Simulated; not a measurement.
Values are calculated unless marked as measured or tabulated.
Ac81+, configuration [He] 2s2 2p3 4d1 (not the ground configuration).

Code: a radial shooting solver on a logarithmic mesh with Libxc functionals. Model: Dirac Kohn-Sham, PBEsol, spin-unpolarised, spherical densities, finite nucleus; open shells fill j = l - 1/2 first; Fermi nuclear charge, rms radius 5.6697 fm.

Energy parts (hartree):
| part | energy |
|---|---|
| total | -14393.4981 |
| kinetic | 18807.5928 |
| electron-nucleus | -33701.8297 |
| Hartree | 632.5780 |
| exchange-correlation | -131.8392 |

Orbitals (lengths in bohr, moments of r in powers of bohr):
orbital	occ.	eigenvalue (hartree)	<r>
1s1/2	2	-4276.606	0.01431
2s1/2	2	-1041.443	0.05798
2p1/2	2	-1024.953	0.04691
2p3/2	1	-897.6586	0.05614
4d3/2	1	-216.5985	0.2440
4d5/2	0	-212.9233	0.2491

The highest occupied level is 4d3/2 at -5893.9 eV. Summed over all electrons, <r^2> = 0.08641 bohr^2, which gives a Langevin (diamagnetic) susceptibility term of -0.0684 x 10^-6 cm^3/mol.

Timing: the calculation behind this took 0.04 s of wall time on one thread (processor not recorded).
